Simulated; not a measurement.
## From CH3F to CBr3F: predicting a member

On one C centre that keeps F, n of the H ligands are replaced by Br. The atomisation energy (no zero-point term) y in kJ/mol at CCSD(T)/def2-TZVPP. Shapes, held fixed at every level: PBE0-D4/def2-TZVP. Programs: an electronic-structure code.

| molecule | n | y (kJ/mol) |
| --- | --- | --- |
| CH3F | 0 | 1729 |
| CH2BrF | 1 | 1588 |
| CHBr2F | 2 | ? |
| CBr3F | 3 | 1256 |

Question: Fit y = c + s·n to the known rows and predict CHBr2F.

Answer: 
1. Means of the 3 rows: n = 1.33333, y = 1524.3.
2. Σ(Δn)² = 4.6667, Σ(Δn·Δy) = -741.33, so the slope is -741.33/4.6667 = -158.86.
3. Intercept: 1524.3 − (-158.86) × 1.33333 = 1736.1. The largest residual of the fit is 11.
4. CHBr2F: 1736.1 + (-158.86) × 2 = 1418 kJ/mol.

The run gave 1431 kJ/mol, so the prediction is off by -13 kJ/mol, about the scatter of the fit. The step per swap changes from -141 to -175 kJ/mol along the series, so a line misses the bend: the ligands act on one another. The slope is only an average step. Other levels give for CHBr2F: HF/def2-SVP 937; HF/def2-TZVPP 938; BHLYP-D4/def2-TZVPP 1376 kJ/mol. Spin-orbit coupling of the free atoms (H 0, Br 15 kJ/mol each; the atoms kept shift only the intercept) is left out. Relativity is left out for Br unless named. Correlated rows may include outer-core shells of Br, which these sets cover unevenly.

Timing: 12 timed runs behind this (inputs of 5 atoms) needed 0.25 s to 3.2 min of wall time each (median 2.8 s), on 2 to 4 threads of Arm Neoverse V1 or Arm Neoverse V2 (where recorded). Some hosts were shared, and the program was a development build.
